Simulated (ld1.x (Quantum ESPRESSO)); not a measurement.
## actinium (Ac), TM: configuration errors across variants

* Element: Ac (Z = 89)
* Generator: ld1.x (Quantum ESPRESSO) 7.5
* Type: norm-conserving Troullier–Martins (Kleinman–Bylander form)
* Functional: PBEsol
* Relativity: scalar-relativistic
* Frozen core: [Rn]
* Valence charge: 3
* Reference configuration: 6d1 7s2 7p0
* Partial waves: 7p (bound, empty): rc 3.75 bohr; 6d (bound): rc 2.95 bohr; 5f channel at -0.1 Ry: rc 4.00 bohr; 7s (bound): rc 2.80 bohr
* Local potential: the s channel
* Core correction: Bessel-smoothed model core inside 1.45 bohr

All-electron excitation energies from the reference (eV): (1) 6d1 7s1 7p0 6.297; (2) 6d1 7s0 7p0 17.535; (3) 6d1 7s1.5 7p0 2.556; (4) 6d1.5 7s1.5 7p0 0.866; (5) 6d2 7s1 7p0 1.759; (6) 6d0 7s2 7p1 1.451; (7) 6d2 7s0 7p0 7.600.

2 further variants failed, have other tests or another functional or relativity, and are left out.

A true bound ghost makes a file unfit for plane-wave use even where its test errors are small: the radial tests pick states by their node count and pass the ghost by.

Errors AE − PS in meV (a dash: test not solved or not reliable):

| change | (1) | (2) | (3) | (4) | (5) | (6) | (7) | bound ghosts |
| --- | --- | --- | --- | --- | --- | --- | --- | --- |
| base | -2.3 | -98 | -0.1 | -5.3 | -17 | -18 | -31 | p |
| wave 7s (bound): rc 2.80 bohr becomes 7s (bound): rc 3.88 bohr | -10 | -86 | -2.0 | -8.4 | -28 | -43 | -52 | p |
| wave 5f channel at -0.1 Ry: rc 4.00 bohr becomes 5f channel at -0.1 Ry: rc 2.78 bohr | -2.3 | -98 | -0.1 | -5.3 | -17 | -18 | -31 | p |
| wave 7p (bound): rc 3.75 bohr becomes 7p (bound): rc 5.30 bohr | -2.3 | -98 | -0.1 | -5.3 | -17 | -39 | -31 | none |
| all radii but the core radius scaled by about 1.25 (s 3.50, p 4.70, d 3.70, f 5.02 bohr) | -10.0 | -86 | -1.9 | -8.5 | -28 | -71 | -53 | none |
| wave 5f channel at -0.1 Ry: rc 4.00 bohr becomes 5f channel at -0.11 Ry: rc 4.00 bohr | -2.3 | -98 | -0.1 | -5.3 | -17 | -18 | -31 | p |

(1) Give the same row for: wave 6d (bound): rc 2.95 bohr becomes 6d (bound): rc 3.56 bohr.

Results:

(1) -2.3, -98, -0.1, -5.5, -18, -19, -33; bound ghosts: p.

Timing: 7 timed runs behind this took 1.8 to 1.9 s of wall time each (median 1.9 s), on one thread (processor not recorded).
